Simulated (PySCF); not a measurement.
Mo(N2)(CO)5: computed shieldings and shifts

Mo(N2)(CO)5, C5MoN2O5, point group C4v.

Bonds: Mo1-N2 2.131 Å, Mo1-C4 2.001 Å, Mo1-C6 2.052 Å, Mo1-C8 2.052 Å, Mo1-C10 2.052 Å, Mo1-C12 2.052 Å, N2-N3 1.106 Å, C4-O5 1.146 Å, C6-O7 1.142 Å, C8-O9 1.142 Å, C10-O11 1.142 Å, C12-O13 1.142 Å.

GIAO calculations in PySCF 2.14.0 with density-fitted response routines on the PBE0-D3(BJ)/def2-SVP structure: isolated species, scalar relativity only through the core potential, equivalent atoms averaged; basis pcSseg-1 (def2-TZVP on Mo).

Q: Give the isotropic shieldings (ppm) with PBE0, wB97X-D.

A: 
```tsv
atoms	environment	PBE0	wB97X-D
O5	oxygen bonded to C	-89.7	-92.1
O7/O9/O11/O13	oxygen bonded to C	-89.5	-91.7
N3	nitrogen bonded to N	-126.5	-129.6
N2	nitrogen bonded to Mo, N	-75.2	-78.9
C4	carbon bonded to Mo, O	-35.4	-38.0
C6/C8/C10/C12	carbon bonded to Mo, O	-30.1	-32.3
HOMO–LUMO gap (eV)	–	4.98	8.17
```

Q: And the chemical shifts, against references computed in the same way?

A: 
| atoms | nucleus, reference | PBE0 | wB97X-D |
| --- | --- | --- | --- |
| O5 | ¹⁷O, H2O | 424.3 | 425.3 |
| O7/O9/O11/O13 | ¹⁷O, H2O | 424.0 | 424.9 |
| N3 | ¹⁵N, NH3 | 392.2 | 393.5 |
| N2 | ¹⁵N, NH3 | 340.9 | 342.8 |
| C4 | ¹³C, TMS | 219.8 | 222.6 |
| C6/C8/C10/C12 | ¹³C, TMS | 214.5 | 216.9 |

Q: Which part of the shielding of O5 depends on the functional?

A: Diamagnetic: PBE0 401, wB97X-D 401 ppm; paramagnetic: PBE0 -491, wB97X-D -493 ppm. The diamagnetic part, set mainly by inner electrons, hardly moves; the paramagnetic part goes with low-lying magnetically allowed excitations and carries the spread.

Mo is described by an effective core potential, so it has no shielding of its own here; spin–orbit effects on the atoms bonded to it, which can be large, are absent, and the values of these neighbours are rough. Unscaled 17O shifts of doubly bonded oxygen tend to come out too high, by tens of ppm or more. Experimental scales use liquid or dissolved standards, which lie at an offset from isolated NH3 (liquid NH3: subtract about 20 ppm) and H2O (liquid H2O: subtract about 36 ppm). Unscaled 15N shifts of sp2 nitrogen come out 20 to 40 ppm too high even then.

Wall-clock times with 13 atoms in the input: wB97X-D/pcSseg-1 Mo:def2-TZVP NMR shielding, 77 s; PBE0/pcSseg-1 Mo:def2-TZVP NMR shielding, 81 s. They ran on one thread of Arm Neoverse V1. The times give a sense of scale, and aren't a controlled comparison. The hosts were shared with other jobs, which can slow a run.
